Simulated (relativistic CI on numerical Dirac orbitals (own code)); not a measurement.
Computed by Dirac-Coulomb-Breit CI, separate exchange-only KLI orbitals for each configuration, a model potential for QED, unscaled Slater integrals (own radial code, finite nucleus).

The strongest absorption lines from the ground level of an ion, among the configurations computed and to levels below about 7010 eV (vacuum wavelength in Å, gf): 1.8809 (5.8), 1.8858 (5.5), 1.8858 (7.3), 1.8923 (1.5), 1.8933 (1.6), 2.2529 (1.2), 2.2704 (1.5), 2.4743 (0.76).

(1) Which ion is it?
A. Lv XCII
B. Lv XC
C. No LXXVI
D. Mt LXXXIII

Answers

(1) B. Lv XC has 27 electrons and the ground level 3s²3p⁶3d⁹ ²D5/2; the strongest line goes to 3s²3p⁶3d⁸4f ²D°5/2. The pattern of lines fixes the number of electrons, and along that sequence the line energies rise steadily with the charge (about as its square where n changes within one kind of shell, about linearly where n is kept but much faster in heavy ions where fine structure, which grows about as Z⁴, sets the gap, and irregularly where shells cross), which fixes Z. Configurations outside the model, such as inner-shell arrays, can give stronger lines. At this charge energies of transitions that change n are usually good to better than 1 %, and those within a shell (Δn = 0) to a few per cent.

LS names give the leading component of a level, which can be under half, so a name can repeat, a term be missing and a line seem to break the LS rules.

The run behind this needed 1.3 s of wall time on one thread (processor not recorded).
